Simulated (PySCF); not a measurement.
How methods differ on the ionisation energy of Bk(2+)

Bk(2+) [Rn] 5f9 (high-spin determinant) → Bk(3+) [Rn] 5f8 (7F), as a difference of total energies. Calculation: PySCF 2.14, in cc-pVDZ-X2C (9s8p6d4f1g, 100 functions); the spin-free X2C one-electron Hamiltonian (Gaussian nucleus). Correlated levels: valence: [Xe] 4f14 5d10 frozen. The calculations carry no spin-orbit coupling.

```csv
method,ionisation energy (eV)
UHF,18.663
MP2 (valence),21.480
SCS-MP2 (valence),21.393
CCSD (valence),20.875
CCSD(T) (valence),21.026
```

Task: How much does correlation contribute at CCSD(T) (valence)?

Result: 21.026 − (18.663) = 2.363 eV, measured against UHF.

A first-order spin-orbit estimate (lowest level to lowest level, LS coupling) adds 0.391 eV.

Errors of the correlated levels include the incompleteness of this basis and the frozen core.

One determinant can mix LS terms or lose the atom's symmetry, so its energy needn't be that of a pure term.

For comparison: 21.6 ± 0.4 eV (semi-empirical (NIST evaluation); NIST Atomic Spectra Database, ionization energies).
